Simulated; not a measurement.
A set of 12 reactions (substitution), with CCSD(T)/CBS values in kJ/mol:

```tsv
reaction	ΔE
`C[O][GeH]([OH])[OH]` + `N[SiH](N)S` → `CN[SiH](N)S` + `[OH][GeH]([OH])[OH]`	-17.3
`CC(C)[Si]O` + `[NH2][Hf]([Cl])([Cl])[Cl]` → `CC(C)[NH][Hf]([Cl])([Cl])[Cl]` + `O[SiH]`	40.8
`C=NC(=N)O` + CH₃OH → `C=NC(=N)OC` + H₂O	-17.0
`O=CB(S)Cl` + `OC=S` → `O=COC=S` + `SBCl`	-22.1
`C[SiH](F)N=C=O` + `[CH3][GeH2][SH]` → `C[S][GeH2][CH3]` + `O=C=N[SiH2]F`	69.8
`C[CH](C)[AlH][OH]` + `OB[SiH3]` → `COB[SiH3]` + `C[CH2][AlH][OH]`	38.9
`S[CH2][GeH2][Cl]` + NH₃ → `NCS` + `[Cl][GeH3]`	76.9
`CCCC(C)=O` + `O=CO` → `CCOC=O` + `CC(C)=O`	28.1
`CC(=O)F` + `CBO` → `CBOC(C)=O` + H–F	4.8
`[CH3][Zn][N](C)C` + `OC1=NC1` → `COC1=NC1` + `C[N](C)[ZnH]`	69.0
`O=Cc1cccs1` + CH₃SH → `CSC=O` + `c1ccsc1`	-11.6
`CC[SeH]` + CH₃OH → `COC[SeH]` + CH₄	22.6
```

Gas-phase electronic energies from the program, PBE0-D4/def2-TZVP geometries. CCSD(T)/CBS adds triple-zeta CCSD(T) − MP2 to the extrapolated MP2 energy (def2 sets, frozen cores). This one scheme is used for every species. DFT in def2-TZVPP. B3LYP here is the variant with VWN-RPA as its local correlation; programs differ in this. Elements past krypton have def2 core potentials. For Ge, Hf, Se outer-core shells are correlated without core-valence functions, which leaves a few kJ/mol of doubt a bond. Scalar relativity is left out up to krypton. One conformer a species, not always the lowest.

Q: Give the mean, mean absolute and largest difference (level minus CCSD(T)/CBS, kJ/mol) for: PBE-D4, r2SCAN-D4, PBE0-D4, ωB97X-V, B2PLYP, PBE, r2SCAN, B3LYP, MP2/def2-TZVPP, SCS-MP2/def2-TZVPP, CCSD/def2-TZVPP, HF/def2-QZVPP, MP2/def2-QZVPP, HF/CBS(def2). (Estimate.)

A: Computed: 
```csv
level,mean,mean absolute,largest
PBE-D4,-0.7,5.5,13.3
r2SCAN-D4,-0.9,6.2,13.2
PBE0-D4,0.0,3.6,8.0
ωB97X-V,-2.0,5.1,10.7
B2PLYP,-1.3,5.2,11.0
PBE,-0.4,7.1,18.2
r2SCAN,-0.7,7.0,14.9
B3LYP,-1.7,8.5,-16.8
MP2/def2-TZVPP,0.9,2.9,4.8
SCS-MP2/def2-TZVPP,-0.9,3.0,-7.0
CCSD/def2-TZVPP,-0.5,3.4,-5.7
HF/def2-QZVPP,-4.0,11.0,-24.2
MP2/def2-QZVPP,1.4,2.9,6.6
HF/CBS(def2),-4.1,11.0,-24.4
```

The largest T1 diagnostic in the set is 0.018, for `O=COC=S` (customary mark 0.02).

CCSD(T)/CBS is a level of theory with its own doubt, and the functionals carry their triple-zeta basis error, so these figures describe this set and don't rank the functionals.

Wall times of runs on species here (2 to 16 atoms): PBE-D4/def2-TZVPP single point (47 runs), 0.2 to 12 s each on 2 to 5 threads, plus one NVIDIA H100 GPU for 2 of the runs; wB97X-V/def2-TZVPP single point (47 runs), 0.4 to 24 s each on 2 to 5 threads, plus one NVIDIA H100 GPU for 2 of the runs; MP2/def2-QZVPP single point (34 runs), 6 to 32 s each on 2 to 5 threads, plus one NVIDIA H100 GPU for 2 of the runs; PBE0-D4/def2-TZVP vibrational analysis (43 runs), 0.8 s to 3.8 min each on 2 to 5 threads, plus one NVIDIA H100 GPU for 2 of the runs. They ran on various AMD EPYC, Arm Neoverse and Intel Xeon processors (where recorded). Some hosts and some GPUs were shared, so the times are rough. The program was a development build.
